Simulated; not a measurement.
The gradient vanishes at this geometry of CH4Cl2Si (drawn as C[SiH](Cl)Cl) (point group Cs).

```xyz
8

C     -1.0382    -0.1261    -0.0763
Si     0.7921     0.1955     0.1350
Cl     1.7229    -1.4549     0.9629
Cl     1.6686     0.6005    -1.6934
H     -1.3271    -0.0404    -1.1323
H     -1.2982    -1.1322     0.2785
H     -1.6163     0.6079     0.5036
H      1.0964     1.3498     1.0221
```
Charge 0, spin multiplicity 1.

Minimum or saddle, according to PBE/def2-TZVP, restricted as run?

First-order saddle, 154i cm⁻¹. Modes (cm⁻¹): 154i, 171, 197, 251, 478, 543, 683, 716, 732, 828, 850, 1236, 1401, 1405, 2197, 2984, 3067, 3078. The lowest imaginary mode moves mainly H7, H6, H5. Stepping along it and relaxing lowers the energy by 1.43 kcal/mol: the bonds are kept (that point against this one: another conformation, Cl–Si–C–H torsions 60/180° against 0/120°), and the point group is then Cs (minimum).
